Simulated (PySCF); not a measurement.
NICS in isomers of C8H9OP.

NICS is the negative of the GIAO shielding at a point without a nucleus: at the ring centre (0) and 1 Å above and below it (1); zz is the component along the ring normal. Level: GIAO PBE0/pcSseg-1 (PySCF, non-relativistic, gas phase) on the GFN2-xTB geometries, one conformer each. Atom numbers follow the mapped SMILES.

Question: Order these rings by mean NICS(1)zz, lowest (most negative) first (ppm).
A. ring C3–P4–C5–O7–C8 in `[CH:1]#[C:2][c:3]1[p:4][c:5]([CH3:6])[o:7][c:8]1[CH2:9][CH3:10]`
B. ring P4–C6–C7–C8–C10 in `[CH3:1][C:2]#[C:3][P@@:4]1(=[O:5])[CH:6]=[CH:7][C:8]([CH3:9])=[CH:10]1`
C. ring C2–C3–P4–C5–C6–C8 in `[CH3:1][c:2]1[cH:3][p:4][cH:5][c:6]([CH3:7])[c:8]1[CH:9]=[O:10]`
D. ring C6–C7–C8–O9–C10 in `[CH:1]#[C:2][P:3]([CH2:4][CH3:5])[c:6]1[cH:7][cH:8][o:9][cH:10]1`
E. ring C4–C5–C6–C7–C8–C9 in `[O:1]=[PH:2]1[CH2:3][c:4]2[cH:5][cH:6][cH:7][cH:8][c:9]2[CH2:10]1`

Answer: E (-27.5), D (-26.1), C (-23.5), A (-20.8), B (1.4).

| SMILES | ring | NICS(0) | NICS(1) | NICS(1)zz | HOMA | rms pucker (Å) | ring atoms with four or more neighbours |
| --- | --- | --- | --- | --- | --- | --- | --- |
| O=[PH]1Cc2ccccc2C1 | 6-membered carbocycle; formal bonds all aromatic | -8.4 | -11.2 | -27.5 | 0.99 | 0.00 | 0 |
| C#CP(CC)c1ccoc1 | 5-membered ring with O; formal bonds all aromatic | -11.6 | -10.3 | -26.1 | 0.47 | 0.00 | 0 |
| Cc1cpcc(C)c1C=O | 6-membered ring with P; formal bonds all aromatic | -6.6 | -10.0 | -23.5 | 0.90 | 0.00 | 0 |
| C#Cc1pc(C)oc1CC | 5-membered ring with O and P; formal bonds all aromatic | -10.5 | -9.9 | -20.8 | 0.40 | 0.00 | 0 |
| CC#C[P@@]1(=O)C=CC(C)=C1 | 5-membered ring with P; formal bonds 2 double, 3 single | 0.9 | -2.3 | 1.4 | – | 0.00 | 1 |

NICS(0) gives another order. The isotropic NICS(1) gives the same order. Over the 4 rings with a HOMA value its correlation coefficient with NICS(1)zz is -0.54. HOMA uses Krygowski's 1993 parameters; it is left out where a ring has a four-coordinate atom, a triple bond, no multiple bond or a kind of bond without parameters. NICS(1) and NICS(1)zz are means over the two faces.

Timing: 5 timed runs behind this (PBE0/pcSseg-1 NMR shielding; inputs of 19 atoms) needed 34 to 73 s of wall time each (median 48 s), on one thread of various Arm Neoverse and Intel Xeon processors. The hosts were shared with other jobs, which can slow a run.
